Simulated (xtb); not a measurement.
H8Ga2N2, singlet, geometry from GFN2-xTB (such geometries of metal compounds can be far from the true shape), atoms displaced at random by about 0.02 Å a coordinate. Base run: GFN1-xTB (xtb).

xtb was given this input:
```
$ xtb mol.xyz --gfn 1 --opt --json

# file mol.xyz
12

Ga     1.43713052    -0.06654155    -0.01783735
Ga    -1.42382013     0.05798643    -0.00939234
N      0.07204524     1.42847018     0.00738711
H      0.07319986     2.04270979    -0.79666916
H      0.06199523     2.05408512     0.81739704
H      2.18754147    -0.00690848     1.31371828
H      2.16107219    -0.05245914    -1.36966168
N     -0.02533548    -1.42651144     0.02563208
H     -0.09389956    -2.04930463    -0.79006138
H     -0.07434492    -2.01601254     0.90759552
H     -2.19708032     0.07456648     1.37509923
H     -2.15833836     0.06345599    -1.30530797
```

Base: optimiser steps 6.

A changed run: ΔE vs base (mEh) -9.011; optimiser steps 6.

Q: Which change was made?
A. opt level = vtight
B. alpb = hexane
C. opt level = extreme
D. opt level = tight
E. opt level = lax

A: B, alpb = hexane
